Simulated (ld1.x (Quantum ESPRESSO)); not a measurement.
**Pu (Z = 94): PAW pseudisation with PBE, scalar-relativistic reference atom.**

Pu (Z = 94), PAW, made with ld1.x (Quantum ESPRESSO) 7.5 (PBE, scalar-relativistic). Core [Xe] 4f14 5d10, reference 5f6 6s2 6p6 6d0 7s1 7p1. Waves: 6s (bound): rcut 1.80, rcutus 1.95 bohr; 7s (bound): rcut 1.80, rcutus 1.95 bohr; 6p (bound): rcut 2.80, rcutus 3.20 bohr; 7p (bound): rcut 2.80, rcutus 3.20 bohr; 6d (bound, empty): rcut 2.65, rcutus 3.10 bohr; 6d channel at 3.7 Ry: rcut 2.65, rcutus 3.10 bohr; 5f (bound): rcut 1.30, rcutus 1.40 bohr; 5f channel at 1.9 Ry: rcut 1.30, rcutus 1.40 bohr. Local part: all-electron potential smoothed inside 2.25 bohr (lloc = -1). Core correction: Bessel-smoothed model core inside 0.85 bohr. Augmentation charge: GAUSS, radius 1.10 bohr.

Poles of the logarithmic derivatives, all-electron (AE) and pseudo (PS). s: poles at -3.7, 1.1 (AE) and -3.7, 1.1, 4.9 (PS) Ry. p: poles at -1.7, 2.4 (AE) and -2.4, -1.7, 2.0 (PS) Ry. d: poles at 0.4, 4.5 (AE) and 0.4, 4.5 (PS) Ry. f: poles at -0.2, 2.8 (AE) and -0.2, 2.8 (PS) Ry. Test radius 3.49 bohr.

* Configuration tests: test run stopped at test 1 of 7 (negative rho)
* Lowest eigenvalue of the overlap operator: -0.25 (p channel); it is negative, so in a basis up to 400 Ry S is not positive definite and the file is unfit for use

The ghost test of this file was not conclusive. Its overlap operator is not positive definite in a basis up to 400 Ry (lowest eigenvalue p -0.25), so the file is unfit for use: the generalised eigenproblem breaks down once the basis is large enough, and its test numbers describe a broken file.

The calculation behind this took 3.5 s of wall time on one thread (processor not recorded).
